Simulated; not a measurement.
`C[SiH2][Zn][NH2]`, one more setting.

```yaml
crystal:
  periodic: [false, false, false]
  atoms:
    - {symbol: C, position_ang: [-1.350655, 1.612706, 0.143142]}
    - {symbol: Si, position_ang: [0.374813, 1.069191, -0.371696]}
    - {symbol: Zn, position_ang: [0.738532, -1.154678, 0.017805]}
    - {symbol: N, position_ang: [1.187221, -3.010131, 0.178669]}
    - {symbol: H, position_ang: [-2.134529, 1.045695, -0.378804]}
    - {symbol: H, position_ang: [-1.490473, 1.476733, 1.199966]}
    - {symbol: H, position_ang: [-1.497951, 2.632610, 0.049567]}
    - {symbol: H, position_ang: [1.445324, 1.912290, 0.353429]}
    - {symbol: H, position_ang: [0.510780, 1.385918, -1.863374]}
    - {symbol: H, position_ang: [1.461374, -3.375533, 1.113662]}
    - {symbol: H, position_ang: [0.718012, -3.738106, -0.366423]}
basis:
  gaussian: {orbitals: pcseg-2, fitting: {mean_field: cc-pVTZ-jkfit}, final_grid: {core_spheres: 5, valence_spheres: 4, degree: 11}}
total_charge: 1
magnetization: {spin_polarized: true, initial_magnetization: 1}
hamiltonian: {xc: {name: B97}}
accuracy: high
scf: {lower_state_search: off}
output: {forces: true}
```

```sh
$ dft run in.yaml --threads 4 --pin off --events-out ev --progress --plain --max-ram 10444MiB
```

Shortened log:

```
Functional definition: B97
Error: <dir> the basis set cc-pVTZ-JKFIT has no functions for Zn
```
